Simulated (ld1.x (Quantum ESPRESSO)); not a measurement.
**Cutoff test, hydrogen (H), ultrasoft**

- Element: hydrogen
- Generator: ld1.x (Quantum ESPRESSO) 7.5
- Type: ultrasoft
- Functional: Wu–Cohen
- Relativity: scalar-relativistic
- Frozen core: none
- Valence charge: 1
- Reference configuration: 1s0.5 (charge +0.5)
- Partial waves: 1s (bound): rcut 0.95, rcutus 1.10 bohr; 1s channel at -0.6 Ry: rcut 0.95, rcutus 1.10 bohr; 2p channel at 0.2 Ry: rcut 0.80, rcutus 1.05 bohr; 2p channel at 2.95 Ry: rcut 0.80, rcutus 1.05 bohr
- Local potential: all-electron potential smoothed inside 1.10 bohr (lloc = -1)
- Core correction: none
- Augmentation charge: PSQ, inside the norm-conserving radii

The pseudo-atom Hamiltonian at the reference potential is diagonalised in spherical Bessel functions j_l(qr) that vanish at 20 bohr, with q² up to the cutoff. All-electron valence levels (Ry): 1s -0.9178.

**Question.** How do the lowest levels (Ry) of each channel move with the cutoff, and are there ghosts?

**Answer.**

| cutoff (Ry) | s #1 | s #2 | p #1 | p #2 | d #1 | d #2 | f #1 | f #2 | Σ f·Δε (mRy) |
| --- | --- | --- | --- | --- | --- | --- | --- | --- | --- |
| 8 | -0.8623 | -0.1223 | -0.1171 | -0.0117 | -0.0091 | 0.0840 | 0.0428 | 0.1693 | 27.7 |
| 10 | -0.8806 | -0.1244 | -0.1172 | -0.0117 | -0.0091 | 0.0840 | 0.0428 | 0.1693 | 18.6 |
| 15 | -0.9020 | -0.1267 | -0.1174 | -0.0118 | -0.0091 | 0.0840 | 0.0428 | 0.1693 | 7.9 |
| 18 | -0.9100 | -0.1276 | -0.1174 | -0.0118 | -0.0091 | 0.0840 | 0.0428 | 0.1693 | 3.8 |
| 21 | -0.9132 | -0.1279 | -0.1174 | -0.0118 | -0.0091 | 0.0840 | 0.0428 | 0.1693 | 2.3 |
| 25 | -0.9151 | -0.1281 | -0.1174 | -0.0118 | -0.0091 | 0.0840 | 0.0428 | 0.1693 | 1.3 |
| 35 | -0.9174 | -0.1283 | -0.1174 | -0.0118 | -0.0091 | 0.0840 | 0.0428 | 0.1693 | 0.2 |
| 40 | -0.9176 | -0.1283 | -0.1174 | -0.0118 | -0.0091 | 0.0840 | 0.0428 | 0.1693 | 0.0 |
| 400 | -0.9177 | -0.1283 | -0.1175 | -0.0118 | -0.0091 | 0.0840 | 0.0428 | 0.1693 | 0.0 |

Result: no extra level below or beside the all-electron valence levels (s, p, d, f tested); 10 mRy is reached at 15 Ry and 1 mRy at 30 Ry.

Timing: the run behind this needed 0.53 s of wall time on one thread (processor not recorded).
